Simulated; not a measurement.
Species: the platinum ion Pt+. Configuration: [Xe] 4f14 5d8 6p1 (not the ground configuration).

Calculated with a radial shooting solver on a logarithmic mesh with Libxc functionals: Dirac Kohn-Sham, PBEsol, spin-unpolarised, spherical densities, finite nucleus; open shells fill j = l - 1/2 first; Fermi nuclear charge, rms radius 5.427 fm.

Energy parts (eV):
part                       energy
total                  -501699.59
kinetic                 573594.56
electron-nucleus      -1260363.62
Hartree                 194634.37
exchange-correlation     -9564.89

Orbitals (lengths in bohr, moments of r in powers of bohr; <r^-3> diverges for s and p1/2; r(max) is where P^2 peaks; r(90%) holds 90 % of the orbital's charge):
[
 {"orbital": "1s1/2", "occ.": "2", "eigenvalue (eV)": "-78256.94", "<r^-3>": "-", "<r^4>": "4.528e-07", "r(90%)": "0.0313", "r(max)": "0.01062", "small-component weight": "8.74e-02"},
 {"orbital": "2s1/2", "occ.": "2", "eigenvalue (eV)": "-13748.66", "<r^-3>": "-", "<r^4>": "0.00006628", "r(90%)": "0.112", "r(max)": "0.06146", "small-component weight": "2.00e-02"},
 {"orbital": "2p1/2", "occ.": "2", "eigenvalue (eV)": "-13182.94", "<r^-3>": "-", "<r^4>": "0.00003947", "r(90%)": "0.0984", "r(max)": "0.04533", "small-component weight": "2.01e-02"},
 {"orbital": "2p3/2", "occ.": "4", "eigenvalue (eV)": "-11455.05", "<r^-3>": "19610", "<r^4>": "0.00006036", "r(90%)": "0.110", "r(max)": "0.05260", "small-component weight": "1.79e-02"},
 {"orbital": "3s1/2", "occ.": "2", "eigenvalue (eV)": "-3238.548", "<r^-3>": "-", "<r^4>": "0.002419", "r(90%)": "0.275", "r(max)": "0.1729", "small-component weight": "6.66e-03"},
 {"orbital": "3p1/2", "occ.": "2", "eigenvalue (eV)": "-2983.526", "<r^-3>": "-", "<r^4>": "0.002112", "r(90%)": "0.266", "r(max)": "0.1615", "small-component weight": "6.60e-03"},
 {"orbital": "3p3/2", "occ.": "4", "eigenvalue (eV)": "-2603.749", "<r^-3>": "4533", "<r^4>": "0.002890", "r(90%)": "0.288", "r(max)": "0.1763", "small-component weight": "5.97e-03"},
 {"orbital": "3d3/2", "occ.": "4", "eigenvalue (eV)": "-2177.167", "<r^-3>": "790.4", "<r^4>": "0.001926", "r(90%)": "0.261", "r(max)": "0.1374", "small-component weight": "5.86e-03"},
 {"orbital": "3d5/2", "occ.": "6", "eigenvalue (eV)": "-2095.275", "<r^-3>": "659.0", "<r^4>": "0.002116", "r(90%)": "0.267", "r(max)": "0.1415", "small-component weight": "5.69e-03"},
 {"orbital": "4s1/2", "occ.": "2", "eigenvalue (eV)": "-705.2966", "<r^-3>": "-", "<r^4>": "0.05490", "r(90%)": "0.596", "r(max)": "0.3905", "small-component weight": "2.24e-03"},
 {"orbital": "4p1/2", "occ.": "2", "eigenvalue (eV)": "-596.9582", "<r^-3>": "-", "<r^4>": "0.05885", "r(90%)": "0.608", "r(max)": "0.3889", "small-component weight": "2.15e-03"},
 {"orbital": "4p3/2", "occ.": "4", "eigenvalue (eV)": "-506.4173", "<r^-3>": "1083", "<r^4>": "0.08006", "r(90%)": "0.656", "r(max)": "0.4195", "small-component weight": "1.91e-03"},
 {"orbital": "4d3/2", "occ.": "4", "eigenvalue (eV)": "-328.5223", "<r^-3>": "168.5", "<r^4>": "0.09715", "r(90%)": "0.690", "r(max)": "0.4130", "small-component weight": "1.71e-03"},
 {"orbital": "4d5/2", "occ.": "6", "eigenvalue (eV)": "-311.6824", "<r^-3>": "137.4", "<r^4>": "0.1068", "r(90%)": "0.707", "r(max)": "0.4226", "small-component weight": "1.65e-03"},
 {"orbital": "4f5/2", "occ.": "6", "eigenvalue (eV)": "-84.3684", "<r^-3>": "27.96", "<r^4>": "0.2150", "r(90%)": "0.827", "r(max)": "0.3825", "small-component weight": "1.27e-03"},
 {"orbital": "4f7/2", "occ.": "8", "eigenvalue (eV)": "-80.9131", "<r^-3>": "26.58", "<r^4>": "0.2284", "r(90%)": "0.840", "r(max)": "0.3872", "small-component weight": "1.24e-03"},
 {"orbital": "5s1/2", "occ.": "2", "eigenvalue (eV)": "-114.0167", "<r^-3>": "-", "<r^4>": "1.511", "r(90%)": "1.36", "r(max)": "0.8698", "small-component weight": "5.53e-04"},
 {"orbital": "5p1/2", "occ.": "2", "eigenvalue (eV)": "-79.3531", "<r^-3>": "-", "<r^4>": "2.192", "r(90%)": "1.50", "r(max)": "0.9212", "small-component weight": "4.71e-04"},
 {"orbital": "5p3/2", "occ.": "4", "eigenvalue (eV)": "-64.2839", "<r^-3>": "176.7", "<r^4>": "3.188", "r(90%)": "1.64", "r(max)": "1.002", "small-component weight": "3.98e-04"},
 {"orbital": "5d3/2", "occ.": "4", "eigenvalue (eV)": "-18.5331", "<r^-3>": "15.26", "<r^4>": "14.81", "r(90%)": "2.40", "r(max)": "1.227", "small-component weight": "2.15e-04"},
 {"orbital": "5d5/2", "occ.": "4", "eigenvalue (eV)": "-17.0613", "<r^-3>": "11.96", "<r^4>": "17.53", "r(90%)": "2.51", "r(max)": "1.266", "small-component weight": "2.00e-04"},
 {"orbital": "6s1/2", "occ.": "0", "eigenvalue (eV)": "-14.8218", "<r^-3>": "-", "<r^4>": "89.98", "r(90%)": "3.80", "r(max)": "2.243", "small-component weight": "7.58e-05"},
 {"orbital": "6p1/2", "occ.": "1", "eigenvalue (eV)": "-8.7711", "<r^-3>": "-", "<r^4>": "233.9", "r(90%)": "4.84", "r(max)": "2.726", "small-component weight": "4.66e-05"},
 {"orbital": "6p3/2", "occ.": "0", "eigenvalue (eV)": "-7.6157", "<r^-3>": "13.39", "<r^4>": "344.3", "r(90%)": "5.34", "r(max)": "3.027", "small-component weight": "3.81e-05"}
]

The highest occupied level is 6p1/2 at -8.771 eV. The configuration is held as typed, so some empty levels lie below it. The density falls to 0.001 e/bohr^3 at r = 4.26 bohr. Summed over all electrons, <r^2> = 55.48 bohr^2, which gives a Langevin (diamagnetic) susceptibility term of -43.9 x 10^-6 cm^3/mol. The electron density at the nucleus is 1.972e+06 e/bohr^3.

Time and hardware: the calculation behind this took 0.24 s of wall time on one thread of Arm Neoverse N1. The host was shared with other jobs, which can slow a run.
